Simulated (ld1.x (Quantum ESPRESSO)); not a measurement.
LDA (PZ) PAW dataset for Tb (Z = 65), scalar-relativistic all-electron reference.

Input for ld1.x (Quantum ESPRESSO) 7.5:

```
&input
   title='Tb', zed=65., rel=1, dft='PZ', iswitch=3,
   config='[Xe] 4f8.5 5d0.5 6s2 6p0',
   nld=4, rlderiv=2.70, eminld=-6.0, emaxld=5.0, deld=0.02
 /
 &inputp
   pseudotype=3, lpaw=.true., tm=.true., lloc=-1, rcloc=1.05,
   nlcc=.true., new_core_ps=.true., rcore=0.95,
   which_augfun='PSQ', rmatch_augfun=0.60,
   file_pseudopw='Tb.UPF', file_wfcaegen='ae.wfc', file_wfcncgen='nc.wfc', file_beta='beta', file_chi='chi', file_wfcusgen='us.wfc'
 /
8
5S  1  0   2.00   0.00  1.80  1.95  0.0
6S  2  0   2.00   0.00  1.80  1.95  0.0
5P  2  1   6.00   0.00  2.10  2.50  0.0
6P  3  1   0.00   0.00  2.10  2.50  0.0
5D  3  2   0.50   0.00  1.80  2.20  0.0
5D  3  2   0.00   2.90  1.80  2.20  0.0
4F  4  3   8.50   0.00  0.80  0.90  0.0
4F  4  3   0.00   0.40  0.80  0.90  0.0
 &test
   configts(1)='4f8.5 5s2 5p6 5d0.5 6s2 6p0'
 /
```

Command:

```bash
ld1.x < Tb.in > Tb.out
```

Output (shortened: banner, matrices, multipoles, cross overlaps and the repeated all-electron block are left out):

```
Program LD1 v.7.5
     --------------------------- All-electron run ----------------------------

     Tb
     scalar relativistic calculation

     atomic number is 65.00
     dft =PZ   lsd =0 sic =0 latt =0  beta=0.20 tr2=1.0E-14
     Exchange-correlation= PZ
                           (   1   1   0   0   0   0   0)
     mesh =1263 r(mesh) =  99.54529 a.u. xmin = -7.00 dx = 0.01250
     1 Ry =  13.60569312 eV, c = 137.03599908

     n l     nl                  e(Ry)          e(Ha)          e(eV)
     1 0     1S 1( 2.00)     -3808.4753     -1904.2376    -51816.9458
     2 0     2S 1( 2.00)      -631.6105      -315.8052     -8593.4981
     2 1     2P 1( 6.00)      -561.4966      -280.7483     -7639.5503
     3 0     3S 1( 2.00)      -140.2640       -70.1320     -1908.3890
     3 1     3P 1( 6.00)      -118.6433       -59.3216     -1614.2237
     4 0     4S 1( 2.00)       -27.9441       -13.9720      -380.1988
     4 1     4P 1( 6.00)       -20.8174       -10.4087      -283.2355
     3 2     3D 1(10.00)       -90.4141       -45.2070     -1230.1462
     5 0     5S 1( 2.00)        -3.6399        -1.8200       -49.5238
     5 1     5P 1( 6.00)        -1.9474        -0.9737       -26.4955
     4 2     4D 1(10.00)       -11.0344        -5.5172      -150.1308
     4 3     4F 1( 8.50)        -0.4482        -0.2241        -6.0984
     5 2     5D 1( 0.50)        -0.1500        -0.0750        -2.0404
     6 0     6S 1( 2.00)        -0.3038        -0.1519        -4.1329
     6 1     6P 1( 0.00)        -0.0977        -0.0489        -1.3293

     final scf error:  6.4E-15 reached in  32 iterations

     Etot =  -23402.328781 Ry,  -11701.164391 Ha, -318404.903760 eV

     Ekin =   25184.138947 Ry,   12592.069473 Ha,  342647.666075 eV
     Encl =  -57194.767512 Ry,  -28597.383756 Ha, -778174.455006 eV
     Eh   =    9104.217576 Ry,    4552.108788 Ha,  123869.190462 eV
     Exc  =    -495.917792 Ry,    -247.958896 Ha,   -6747.305291 eV

     normalization and overlap integrals

     s(1S/1S) =  1.000000  <r> =   0.0215  <r2> =    0.0006  r(max) =   0.0136
     s(2S/2S) =  1.000000  <r> =   0.0916  <r2> =    0.0099  r(max) =   0.0772
     s(2P/2P) =  1.000000  <r> =   0.0809  <r2> =    0.0080  r(max) =   0.0632
     s(3S/3S) =  1.000000  <r> =   0.2396  <r2> =    0.0656  r(max) =   0.2205
     s(3P/3P) =  1.000000  <r> =   0.2383  <r2> =    0.0658  r(max) =   0.2150
     s(4S/4S) =  1.000000  <r> =   0.5415  <r2> =    0.3310  r(max) =   0.5031
     s(4P/4P) =  1.000000  <r> =   0.5735  <r2> =    0.3743  r(max) =   0.5289
     s(3D/3D) =  1.000000  <r> =   0.2166  <r2> =    0.0551  r(max) =   0.1761
     s(5S/5S) =  1.000000  <r> =   1.3162  <r2> =    1.9515  r(max) =   1.1772
     s(5P/5P) =  1.000000  <r> =   1.5554  <r2> =    2.7575  r(max) =   1.3339
     s(4D/4D) =  1.000000  <r> =   0.6230  <r2> =    0.4506  r(max) =   0.5491
     s(4F/4F) =  1.000000  <r> =   0.8707  <r2> =    1.0259  r(max) =   0.5491
     s(5D/5D) =  1.000000  <r> =   3.0477  <r2> =   11.6746  r(max) =   2.0403
     s(6S/6S) =  1.000000  <r> =   3.9906  <r2> =   18.1294  r(max) =   3.3639
     s(6P/6P) =  1.000000  <r> =   5.6563  <r2> =   36.8745  r(max) =   4.6558

     ------------------------ End of All-electron run ------------------------

     --------------------- Generating PAW atomic setup --------------------

      Generating local potential from pseudized AE potential:
      Matching radius rcloc =   1.0500

      Local pseudo, rcloc= 1.052 Estimated cut-off energy=    22.42 Ry

      Computing core charge for nlcc:

       r > 0.95 : true rho core
      Core charge pseudized with two Bessel functions
      Integrated core pseudo-charge :  20.39
      Wfc-us  5S rcutus= 1.965  Estimated cut-off energy=    13.99 Ry
      Wfc-us  6S rcutus= 1.965  Estimated cut-off energy=    27.53 Ry
      Wfc-us  5P rcutus= 2.523  Estimated cut-off energy=    13.44 Ry
      Wfc-us  6P rcutus= 2.523  Estimated cut-off energy=    24.98 Ry
      Wfc-us  5D rcutus= 2.227  Estimated cut-off energy=    22.51 Ry
      Wfc-us  5D rcutus= 2.227  Estimated cut-off energy=    38.68 Ry
      Wfc-us  4F rcutus= 0.905  Estimated cut-off energy=   190.56 Ry
      Wfc-us  4F rcutus= 0.905  Estimated cut-off energy=   194.71 Ry

     Required augmentation: PSQ   radius:    0.600000

     Q pseudized with Bessel functions
     Expected ecutrho=    1476.2040 due to l1=  3   l2=  3

     Estimated PAW energy = -712.827915 Ryd

     ------------------- End of pseudopotential generation -------------------

     Computing logarithmic derivative in   2.70305
     Computing logarithmic derivative in   2.70305
     Computing the partial wave expansion
     R is outside the sphere for l=    0 j= 0.00
     R is outside the sphere for l=    0 j= 0.00
     R is outside the sphere for l=    1 j= 0.00
     R is outside the sphere for l=    1 j= 0.00
     R is outside the sphere for l=    2 j= 0.00
     R is outside the sphere for l=    2 j= 0.00
     R is outside the sphere for l=    3 j= 0.00
     R is outside the sphere for l=    3 j= 0.00

     ---------------------- Testing the pseudopotential ----------------------

     Tb
     scalar relativistic calculation

     atomic number is 65.00   valence charge is 19.00
     dft = SLA  PZ   NOGX NOGC   lsd =0 sic =0 latt =0  beta=0.20 tr2=1.0E-14
     mesh =1263 r(mesh) =  99.54529 xmin = -7.00 dx = 0.01250

     n l     nl             e AE (Ry)        e PS (Ry)    De AE-PS (Ry)
     4 3     4F   1( 8.50)       -0.44823       -0.44808       -0.00014
     1 0     5S   1( 2.00)       -3.63993       -3.63988       -0.00005
     2 1     5P   1( 6.00)       -1.94739       -1.94735       -0.00003
     3 2     5D   1( 0.50)       -0.14996       -0.14995       -0.00001
     2 0     6S   1( 2.00)       -0.30376       -0.30376       -0.00001
     3 1     6P   1( 0.00)       -0.09770       -0.09770       -0.00000

     eps = 1.2E-15  iter =  6

     Etot =  -23402.328781 Ry,  -11701.164391 Ha, -318404.903760 eV
     Etotps =  -712.827675 Ry,    -356.413837 Ha,   -9698.514592 eV

     Ekin =     492.331595 Ry,     246.165798 Ha,    6698.512602 eV
     Encl =    -950.873448 Ry,    -475.436724 Ha,  -12937.292333 eV
     Ehrt =     241.632267 Ry,     120.816134 Ha,    3287.574475 eV
     Ecxc =    -495.918089 Ry,    -247.959045 Ha,   -6747.309335 eV
     (Ecc =     -64.838204 Ry,     -32.419102 Ha,    -882.168700 eV)

     ---------------------- End of pseudopotential test ----------------------
```

The ghost test of this file was not conclusive. Its overlap operator is not positive definite in a basis up to 400 Ry (lowest eigenvalue s -0.79, p -0.55), so the file is unfit for use: the generalised eigenproblem breaks down once the basis is large enough, and its test numbers describe a broken file.

Generation and configuration tests took about 2.7 s on one core of a shared server CPU.

Transferability test of the new file with ld1.x, input:

```
&input
   title='Tb', zed=65., rel=1, dft='PZ', iswitch=2,
   config='[Xe] 4f8.5 5d0.5 6s2 6p0'
 /
 &test
   file_pseudo='Tb.UPF', nconf=10,
   configts(1)='4f8.5 5s2 5p6 5d0.5 6s2 6p0',
   configts(2)='4f9 5s2 5p6 5d0 6s2 6p0',
   configts(3)='4f9 5s2 5p6 5d0 6s1 6p0',
   configts(4)='4f9 5s2 5p6 5d0 6s0 6p0',
   configts(5)='4f9 5s2 5p6 5d1 6s0 6p0',
   configts(6)='4f8 5s2 5p6 5d0 6s0 6p0',
   configts(7)='4f9 5s2 5p5 5d0 6s2 6p0',
   configts(8)='4f9 5s2 5p6 5d1 6s1 6p0',
   configts(9)='4f8.5 5s2 5p6 5d0.5 6s2 6p0', lsdts(9)=1,
   configts(10)='4f9 5s2 5p6 5d0 6s2 6p0', lsdts(10)=1
 /
```

```bash
ld1.x < Tb.test.in > Tb.test.out
```

Pseudopotential blocks of its output, shortened (energy terms left out):

```
     ---------------------- Testing the pseudopotential ----------------------

     n l     nl             e AE (Ry)        e PS (Ry)    De AE-PS (Ry)
     4 3     4F   1( 8.50)       -0.44823       -0.44808       -0.00014
     1 0     5S   1( 2.00)       -3.63993       -3.63988       -0.00005
     2 1     5P   1( 6.00)       -1.94739       -1.94735       -0.00003
     3 2     5D   1( 0.50)       -0.14996       -0.14995       -0.00001
     2 0     6S   1( 2.00)       -0.30376       -0.30376       -0.00001
     3 1     6P   1( 0.00)       -0.09770       -0.09770       -0.00000

     eps = 1.5E-15  iter =  6

     Etot =  -23402.328781 Ry,  -11701.164391 Ha, -318404.903761 eV
     Etotps =  -712.827675 Ry,    -356.413837 Ha,   -9698.514592 eV

     ---------------------- End of pseudopotential test ----------------------

          ---------------------- Testing the pseudopotential ----------------------

     n l     nl             e AE (Ry)        e PS (Ry)    De AE-PS (Ry)
     4 3     4F   1( 9.00)       -0.23780       -0.20366       -0.03414  !
     1 0     5S   1( 2.00)       -3.49988       -3.48583       -0.01405  !
     2 1     5P   1( 6.00)       -1.83328       -1.82169       -0.01159  !
     3 2     5D   1( 0.00)       -0.10767       -0.10698       -0.00069
     2 0     6S   1( 2.00)       -0.28345       -0.28391        0.00046
     3 1     6P   1( 0.00)       -0.08979       -0.08972       -0.00007

     eps = 2.0E-15  iter = 15

     Etot =  -23402.436392 Ry,  -11701.218196 Ha, -318406.367880 eV
     Etotps =  -712.924540 Ry,    -356.462270 Ha,   -9699.832509 eV
     dEtot_ae =      -0.107611 Ry
     dEtot_ps =      -0.096865 Ry,   Delta E=      -0.010746 Ry

     ---------------------- End of pseudopotential test ----------------------

          ---------------------- Testing the pseudopotential ----------------------

     n l     nl             e AE (Ry)        e PS (Ry)    De AE-PS (Ry)
     4 3     4F   1( 9.00)       -0.71074       -0.67283       -0.03791  !
     1 0     5S   1( 2.00)       -3.97771       -3.96129       -0.01642  !
     2 1     5P   1( 6.00)       -2.30938       -2.29565       -0.01373  !
     3 2     5D   1( 0.00)       -0.53056       -0.52823       -0.00233
     2 0     6S   1( 1.00)       -0.66222       -0.66206       -0.00016
     3 1     6P   1( 0.00)       -0.40729       -0.40736        0.00007

     eps = 3.0E-15  iter = 13

     Etot =  -23401.967713 Ry,  -11700.983857 Ha, -318399.991181 eV
     Etotps =  -712.455484 Ry,    -356.227742 Ha,   -9693.450680 eV
     dEtot_ae =       0.361068 Ry
     dEtot_ps =       0.372191 Ry,   Delta E=      -0.011123 Ry

     ---------------------- End of pseudopotential test ----------------------

          ---------------------- Testing the pseudopotential ----------------------

     n l     nl             e AE (Ry)        e PS (Ry)    De AE-PS (Ry)
     4 3     4F   1( 9.00)       -1.25877       -1.21800       -0.04077  !
     1 0     5S   1( 2.00)       -4.53248       -4.51423       -0.01825  !
     2 1     5P   1( 6.00)       -2.85968       -2.84427       -0.01541  !
     3 2     5D   1( 0.00)       -1.01154       -1.00736       -0.00418
     2 0     6S   1( 0.00)       -1.05408       -1.05361       -0.00046
     3 1     6P   1( 0.00)       -0.72871       -0.71448       -0.01423  !

     eps = 9.6E-15  iter = 13

     Etot =  -23401.105456 Ry,  -11700.552728 Ha, -318388.259579 eV
     Etotps =  -711.593405 Ry,    -355.796703 Ha,   -9681.721498 eV
     dEtot_ae =       1.223325 Ry
     dEtot_ps =       1.234270 Ry,   Delta E=      -0.010945 Ry

     ---------------------- End of pseudopotential test ----------------------

          ---------------------- Testing the pseudopotential ----------------------

     n l     nl             e AE (Ry)        e PS (Ry)    De AE-PS (Ry)
     4 3     4F   1( 9.00)       -0.58758       -0.55064       -0.03694  !
     1 0     5S   1( 2.00)       -3.84734       -3.83206       -0.01528  !
     2 1     5P   1( 6.00)       -2.18614       -2.17337       -0.01277  !
     3 2     5D   1( 1.00)       -0.44824       -0.44773       -0.00051
     2 0     6S   1( 0.00)       -0.60373       -0.60496        0.00123
     3 1     6P   1( 0.00)       -0.36402       -0.36553        0.00151

     eps = 9.1E-15  iter = 15

     Etot =  -23401.823370 Ry,  -11700.911685 Ha, -318398.027287 eV
     Etotps =  -712.309084 Ry,    -356.154542 Ha,   -9691.458806 eV
     dEtot_ae =       0.505411 Ry
     dEtot_ps =       0.518591 Ry,   Delta E=      -0.013179 Ry

     ---------------------- End of pseudopotential test ----------------------

          ---------------------- Testing the pseudopotential ----------------------

     n l     nl             e AE (Ry)        e PS (Ry)    De AE-PS (Ry)
     4 3     4F   1( 8.00)       -2.54016       -2.64426        0.10410  !
     1 0     5S   1( 2.00)       -5.64095       -5.69651        0.05556  !
     2 1     5P   1( 6.00)       -3.89357       -3.93158        0.03800  !
     3 2     5D   1( 0.00)       -1.83617       -1.85943        0.02326  !
     2 0     6S   1( 0.00)       -1.67643       -1.68560        0.00917  !
     3 1     6P   1( 0.00)       -1.25925       -1.17183       -0.08742  !

     eps = 8.3E-15  iter = 13

     Etot =  -23399.222070 Ry,  -11699.611035 Ha, -318362.634804 eV
     Etotps =  -709.692173 Ry,    -354.846087 Ha,   -9655.853923 eV
     dEtot_ae =       3.106711 Ry
     dEtot_ps =       3.135501 Ry,   Delta E=      -0.028790 Ry

     ---------------------- End of pseudopotential test ----------------------
```

The test run then stopped with an error in new_paw_hamiltonian: “negative rho”.
